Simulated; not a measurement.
Results of a calculation; reference values are marked as such.
All-electron atom: the mendelevium ion Md2+ in [Rn] 5f12 6d1 (not the ground configuration).

Code: a radial shooting solver on a logarithmic mesh with Libxc functionals. Model: Dirac Kohn-Sham, BLYP, spin-unpolarised, spherical densities, point nucleus; open shells fill j = l - 1/2 first.

Energy parts (hartree):
part                       energy
total                 -35858.6008
kinetic                46890.0236
electron-nucleus      -95289.5093
Hartree                13114.5418
exchange-correlation    -573.6569

Orbitals (lengths in bohr, moments of r in powers of bohr; <r^-3> diverges for s and p1/2):
orbital,occ.,eigenvalue (hartree),<r^-3>,<r>,<r^2>
1s1/2,2,-5375.439,-,0.01177,0.0001977
2s1/2,2,-1041.918,-,0.04852,0.002867
2p1/2,2,-1006.910,-,0.03875,0.001932
2p3/2,4,-780.1106,49880,0.05031,0.003089
3s1/2,2,-270.9810,-,0.1271,0.01867
3p1/2,2,-255.2125,-,0.1188,0.01662
3p3/2,4,-201.6764,12900,0.1394,0.02264
3d3/2,4,-177.9477,2318,0.1196,0.01678
3d5/2,6,-167.7683,1678,0.1255,0.01835
4s1/2,2,-73.08534,-,0.2741,0.08502
4p1/2,2,-65.82015,-,0.2711,0.08389
4p3/2,4,-51.22044,3584,0.3104,0.1094
4d3/2,4,-40.06649,616.7,0.3037,0.1063
4d5/2,6,-37.49673,432.9,0.3149,0.1140
4f5/2,6,-22.79665,112.8,0.2971,0.1025
4f7/2,8,-22.07852,104.2,0.3024,0.1060
5s1/2,2,-17.38463,-,0.5557,0.3455
5p1/2,2,-14.38128,-,0.5721,0.3679
5p3/2,4,-10.56016,931.5,0.6541,0.4806
5d3/2,4,-6.24338,138.1,0.7129,0.5773
5d5/2,6,-5.68064,94.92,0.7407,0.6232
5f5/2,6,-0.93926,13.70,1.030,1.293
5f7/2,6,-0.85658,12.20,1.066,1.391
6s1/2,2,-2.95058,-,1.219,1.662
6p1/2,2,-2.04746,-,1.354,2.064
6p3/2,4,-1.44613,134.6,1.626,2.984
6d3/2,1,-0.55275,8.672,2.458,7.009
6d5/2,0,-0.51895,5.566,2.599,7.824

The highest occupied level is 6d3/2 at -15.041 eV. The density falls to 0.001 e/bohr^3 at r = 3.77 bohr. Summed over all electrons, <r^2> = 55.60 bohr^2, which gives a Langevin (diamagnetic) susceptibility term of -44 x 10^-6 cm^3/mol.

The calculation behind this needed 0.24 s of wall time on one thread (processor not recorded).
